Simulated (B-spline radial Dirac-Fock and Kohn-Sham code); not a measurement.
Level of theory: multi-electron Dirac-Fock with separately optimised hole states, Breit and Lamb-shift corrections added in first order; a radial atomic solver. Free neutral atoms.

Question: Order these X-ray lines by photon energy, lowest first.
A. Au Lγ6
B. Es Lβ4
C. Pt Lγ4
D. Fm Lβ7
E. Cf Lβ3
F. Re Lβ3

Answer: F (10162.9 eV), A (13729.8 eV), C (13833.9 eV), B (20225.5 eV), D (20409.3 eV), E (20893.5 eV).

Values without a named source are computed, but for edge energies of neutral atoms, which are taken from tables.
